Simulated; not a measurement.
`O[SiH2][SiH2][GeH3]` + CH₃SH → `CS[SiH2][GeH3]` + `O[SiH3]`  (cleavage of the Si–Si bond)

Isolated molecules relaxed with PBE0-D4/def2-TZVP; ΔE leaves out vibrations. CCSD(T)/CBS is the MP2 limit (def2-TZVPP, def2-QZVPP) plus CCSD(T) − MP2 in def2-TZVPP, frozen cores. This one scheme is used for every species. Functionals use def2-TZVPP. B3LYP here is the variant with VWN-RPA as its local correlation; programs differ in this. For Ge outer-core shells are correlated without core-valence functions, which leaves a few kJ/mol of doubt a bond. Scalar relativity is left out up to krypton. One conformer a species, not always the lowest.

Task: Is it downhill or uphill in electronic energy at CCSD(T)/CBS, and by how much? (An estimate is asked.)

Result: the program gave: Downhill: ΔE = -55.7 kJ/mol.

Task: What do these levels give: PBE0-D4, ωB97X-V, B2PLYP, B3LYP, SCS-MP2/def2-TZVPP, CCSD/def2-TZVPP? (Estimate.)

Result: The calculation gave: PBE0-D4 -47.4, ωB97X-V -51.4, B2PLYP -55.0, B3LYP -50.0, SCS-MP2/def2-TZVPP -61.0, CCSD/def2-TZVPP -51.8 kJ/mol.

Largest T1 diagnostic among the species: 0.012.

Wall-clock times of runs on species here (6 to 12 atoms): PBE0-D4/def2-TZVPP single point (4 runs), 0.35 to 3.3 s each; CCSD(T)/def2-TZVPP single point (4 runs), 1.4 s to 3.3 min each. They ran on 2 to 4 threads of Arm Neoverse V2 or Intel Xeon 6975P-C (where recorded). Some hosts were shared, so the times are rough. The program was a development build.
